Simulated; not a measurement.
Consider the ligand exchange at a Ge–C bond: `[CH3][GeH]([F])[CH]=O` + `N=C=O` → `[CH3][GeH]([F])[N]=C=O` + `C=O`.

Computed with an electronic-structure code on PBE0-D4/def2-TZVP structures; ΔE is electronic, products minus reactants. CCSD(T)/CBS adds triple-zeta CCSD(T) − MP2 to the extrapolated MP2 energy (def2 sets, frozen cores). This one scheme is used for every species. Functionals use def2-TZVPP. B3LYP here is the variant with VWN-RPA as its local correlation; programs differ in this. For Ge outer-core shells are correlated without core-valence functions, which leaves a few kJ/mol of doubt a bond. Scalar relativity is left out up to krypton. Each species was taken in one conformer, which may not be the lowest.

`[CH3][GeH]([F])[CH]=O`:

Z-matrix (Å, degrees):
```
C
Ge 1 1.934
H 1 1.091 2 109.3
H 1 1.090 2 109.7 3 119.3
H 1 1.090 2 110.5 3 -120.2
F 2 1.750 1 108.2 3 -170.1
C 2 2.003 1 111.5 3 -55.3
H 2 1.539 1 114.6 3 72.0
O 7 1.202 2 120.5 1 49.1
H 7 1.114 2 118.9 1 -130.6
```

`N=C=O`:

```xyz
4

N    -0.721   -0.249    0.066
C     0.407    0.153    0.230
O     1.462    0.535    0.527
H    -1.147   -0.438   -0.823
```

`[CH3][GeH]([F])[N]=C=O`:

Cartesian coordinates in Å:
```
C -1.562 -0.719 0.159
Ge 0.345 -0.504 0.258
F 1.063 -1.381 -1.060
N 0.747 1.251 -0.037
C 1.649 1.935 -0.440
O 2.477 2.659 -0.819
H -2.044 -0.119 0.933
H -1.908 -0.384 -0.819
H -1.831 -1.766 0.298
H 1.064 -0.972 1.528
```

`C=O`:

Cartesian coordinates in Å:
```
C 0.002 0.004 -0.003
O -0.442 -0.881 0.668
H -0.262 0.119 -1.073
H 0.703 0.758 0.408
```

Question: Is it downhill or uphill in electronic energy at CCSD(T)/CBS, and by how much? (Estimate.)

Answer: the program gave: Downhill: ΔE = -0.85 eV.

Question: What do these levels give: r2SCAN-D4, r2SCAN, B3LYP, SCS-MP2/def2-TZVPP, SCS-MP2/def2-QZVPP, CCSD/CBS(def2)? (An estimate is asked.)

Answer: Computed: r2SCAN-D4 -0.76, r2SCAN -0.76, B3LYP -0.77, SCS-MP2/def2-TZVPP -0.94, SCS-MP2/def2-QZVPP -0.93, CCSD/CBS(def2) -0.87 eV.

Largest T1 diagnostic among the species: 0.018.

From PBE to PBE0 (25 % exact exchange), in def2-TZVPP and without D4, ΔE moves by −0.11 eV. In def2-TZVPP, CCSD(T) changes the Hartree–Fock value by +0.20 eV (the triples alone add +0.03 eV) and MP2 changes it by +0.15 eV.

Wall-clock times of runs on species here (4 to 10 atoms): PBE0-D4/def2-TZVPP single point (4 runs), 0.35 to 3.5 s each on 2 to 4 threads; r2SCAN-D4/def2-TZVPP single point (4 runs), 0.75 to 5 s each on 2 to 4 threads; PBE0-D4/def2-TZVP vibrational analysis (3 runs), 4 s to 3.3 min each on 2 to 4 threads; PBE0-D4/def2-TZVP relaxation (4 runs), 4.1 s to 2.7 min each on 2 to 4 threads; MP2/def2-QZVPP single point (2 runs), 21 to 29 s each on 4 threads; CCSD(T)/def2-TZVPP single point (4 runs), 1 s to 6.2 min each on 2 to 4 threads. The processor was Arm Neoverse V2 (where recorded). Some hosts were shared, and the program was a development build.
